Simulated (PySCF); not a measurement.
F$_{2}$OS, charge -1, doublet, geometry from GFN2-xTB (a state made from the parent by changing its charge; the spin is typed, not shown lowest).

The PySCF input:
```python
from pyscf import gto, scf, dft

mol = gto.M(
    atom='''
O     1.302563   -0.091502   -0.179801
S    -0.137690    0.009672    0.019006
F    -0.341904    1.865449   -0.039626
F    -0.571149   -1.801309    0.165660
''',
    basis='6-31g',
    charge=-1,
    spin=1,
    verbose=4,
)

mf = dft.UKS(mol)
mf.xc = 'camb3lyp'
mf.kernel()
```

Q: Give the <S^2> at the level CAMB3LYP/6-31G (PySCF).

A: 0.752

Q: What is the computed total energy (CAMB3LYP/6-31G)?

A: -672.848759 Ha

Q: What number of basis functions does CAMB3LYP/6-31G give?

A: 40

Q: What is the computed Mulliken (on the basis functions themselves) charges in atom order (CAMB3LYP/6-31G)?

A: O1 -0.63, S2 0.82, F3 -0.59, F4 -0.59

Q: Predict the HOMO energy from CAMB3LYP/6-31G.

A: -2.11 eV

Q: Estimate the nuclear repulsion energy that CAMB3LYP/6-31G returns for this input.

A: 169.4812 Eh

These values belong to the state on which the SCF converged, which isn't shown to be the lowest.
